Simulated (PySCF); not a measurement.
Stepwise substitution at one centre (Sn OCH3-C2H5). Isolated molecules, 0 K electronic values unless said otherwise. One relaxed conformer stands for each flexible species; it need not be the lowest. Strings in code marks are SMILES.

These are B3LYP-D3(BJ)/def2-TZVP // PBE0-D4/def2-SVP run with PySCF values and carry that method's errors. B3LYP has the VWN-RPA correlation part, as in Gaussian. Delta-SCF ions had no search for a lower state. Excitations are Tamm–Dancoff values on a coarser integration grid. The basis has no diffuse functions, so Rydberg states are missing or too high.

```json
[
 {"species": "0 of 4 OCH3 replaced by C2H5 (`C[O][Sn]([O]C)([O]C)[O]C`)", "brightest of the four lowest singlets (TDA) (eV)": "4.85", "LUMO (eV)": "-1.97", "vertical ionisation energy (Delta-SCF) (eV)": "9.47", "HOMO–LUMO gap (eV)": "…"},
 {"species": "1 of 4 OCH3 replaced by C2H5", "brightest of the four lowest singlets (TDA) (eV)": "5.83", "LUMO (eV)": "-1.08", "vertical ionisation energy (Delta-SCF) (eV)": "9.00", "HOMO–LUMO gap (eV)": "6.14"},
 {"species": "2 of 4 OCH3 replaced by C2H5", "brightest of the four lowest singlets (TDA) (eV)": "6.11", "LUMO (eV)": "-0.38", "vertical ionisation energy (Delta-SCF) (eV)": "8.67", "HOMO–LUMO gap (eV)": "6.54"},
 {"species": "4 of 4 OCH3 replaced by C2H5", "brightest of the four lowest singlets (TDA) (eV)": "–", "LUMO (eV)": "–", "vertical ionisation energy (Delta-SCF) (eV)": "…", "HOMO–LUMO gap (eV)": "…"}
]
```

Q: Complete the blanks.

A: 
- 0 of 4 OCH3 replaced by C2H5 (`C[O][Sn]([O]C)([O]C)[O]C`), HOMO–LUMO gap (eV): 5.74
- 4 of 4 OCH3 replaced by C2H5, vertical ionisation energy (Delta-SCF) (eV): 8.50
- 4 of 4 OCH3 replaced by C2H5, HOMO–LUMO gap (eV): 7.13
